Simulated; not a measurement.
Reaction (formal exchange of groups at a Te–Si bond): `CC[SiH2][TeH]` + `CCF` → `CC(F)[TeH]` + `CC[SiH3]`

Isolated molecules relaxed with PBE0-D4/def2-TZVP; ΔE leaves out vibrations. CBS: MP2 limit from def2 TZ/QZ plus the TZ coupled-cluster correction, frozen cores. Functionals use def2-TZVPP. B3LYP here is the variant with VWN-RPA as its local correlation; programs differ in this. Elements past krypton have def2 core potentials. For Te outer-core shells are correlated without core-valence functions, which leaves a few kJ/mol of doubt a bond. One conformer a species, not always the lowest.

Task: Is it downhill or uphill in electronic energy at CCSD(T)/CBS, and by how much? (An estimate is asked.)

Result: The calculation gave: Uphill: ΔE = +26.6 kcal/mol.

Task: What do these levels give: r2SCAN-D4, PBE0-D4, PBE, PBE0, B3LYP, CCSD(T)/def2-TZVPP? (Best estimate.)

Result: Computed: r2SCAN-D4 26.4, PBE0-D4 27.9, PBE 25.8, PBE0 27.6, B3LYP 25.5, CCSD(T)/def2-TZVPP 25.7 kcal/mol.

Largest T1 diagnostic among the species: 0.011.

From PBE to PBE0 (25 % exact exchange), in def2-TZVPP and without D4, ΔE moves by +1.8 kcal/mol. In def2-TZVPP, CCSD(T) changes the Hartree–Fock value by −2.7 kcal/mol (the triples alone add −0.5 kcal/mol) and MP2 changes it by −1.3 kcal/mol.

Wall times of runs on species here (8 to 12 atoms): PBE0-D4/def2-TZVPP single point (4 runs), 1.6 to 2.5 s each; PBE0-D4/def2-TZVP vibrational analysis (3 runs), 30 s to 2.1 min each. They ran on 2 to 4 threads of Intel Xeon Platinum 8559C or virtual AMD Turin (where recorded). Some hosts were shared with other jobs. The program was a development build.
